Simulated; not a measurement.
Born–Oppenheimer molecular dynamics of CH8OSn (11 atoms, charge 0, multiplicity 1). It starts at the highest image of a converged band. Of that band: Neighbouring images differ by up to 1.9 eV, so the band resolves the path poorly. A vibrational analysis at the climbing image gives one clearly imaginary mode, 1345i cm⁻¹: a first-order saddle point.

These are results of an electronic-structure code, RKS revPBE-D4/def2-mTZVP, not measurements.

* ensemble: NVE (velocity Verlet)
* time step: 0.5 fs
* steps asked: 200
* starting velocities drawn for: 300 K
* seed: 10661

First frame:

```xyz
11
Properties=species:S:1:pos:R:3
Sn -0.536 1.175 0.179
O 0.609 -0.188 1.579
H -0.182 1.685 -1.443
H -2.186 0.775 0.465
H -0.049 2.507 1.194
H 0.507 -0.750 0.533
C 0.093 -1.131 -0.829
H 1.533 0.103 1.726
H 0.232 -2.180 -0.509
H 0.867 -0.889 -1.569
H -0.888 -1.107 -1.328
```

Q: How far do the bonds stretch over the last three quarters of this one trajectory? (Pairs bonded in most of those frames.)

A: 
| bond | mean (Å) | spread (Å) | shortest | longest |
| --- | --- | --- | --- | --- |
| Sn1–O2 | 2.049 | 0.088 | 1.91 | 2.18 |
| Sn1–H3 | 1.727 | 0.023 | 1.69 | 1.77 |
| Sn1–H4 | 1.730 | 0.011 | 1.71 | 1.75 |
| Sn1–H5 | 1.739 | 0.031 | 1.68 | 1.79 |
| O2–H8 | 0.979 | 0.009 | 0.96 | 0.99 |
| H6–C7 | 1.127 | 0.106 | 0.96 | 1.29 |
| C7–H9 | 1.102 | 0.027 | 1.04 | 1.16 |
| C7–H10 | 1.102 | 0.028 | 1.04 | 1.17 |
| C7–H11 | 1.098 | 0.022 | 1.06 | 1.14 |

Mean temperature of the second half: 1594 K. The conserved energy stayed within 0.58 meV per atom of its start (net change -0.19 meV per atom), so the integration is sound. The kinetic energy rose, since the run started high on the potential surface and went downhill. It ends in pieces (CH4 + H4OSn), so much of that is their flight and rotation, not heat. A run of 0.1 ps of so small a system gives no equilibrium averages. The orbitals stay closed-shell, which can raise the energy where a bond breaks towards radicals; this wasn't checked here.

Run time: 5.2 min on 2 threads of Intel(R) Xeon(R) CPU @ 2.80GHz (Skylake/Cascade Lake) (shared host), peak memory 0.21 GiB.
